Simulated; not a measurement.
Species: K7+. Configuration: [Ne] 3s2 (the NIST ground configuration). Method: non-relativistic Kohn-Sham, PBE, spin-unpolarised, spherical densities, point nucleus; computed with a radial shooting solver on a logarithmic mesh with Libxc functionals.

Unscreened Slater integrals over Kohn-Sham orbitals (eV).

integral    value
F0(3s,3s)  22.451
F0(3s,2p)  29.540
G1(3s,2p)  2.7027
F0(3s,2s)  29.111
G0(3s,2s)  2.1485
F0(3s,1s)  32.989
G0(3s,1s)  1.2377
F0(2p,2p)  71.704
F2(2p,2p)  33.541
F0(2p,2s)  66.857
G1(2p,2s)  39.163
F0(2p,1s)  99.265
G1(2p,1s)  15.395
F0(2s,2s)  63.671
F0(2s,1s)  89.599
G0(2s,1s)  7.7630
F0(1s,1s)  313.85

The run behind this took 0.04 s on one thread (processor not recorded).
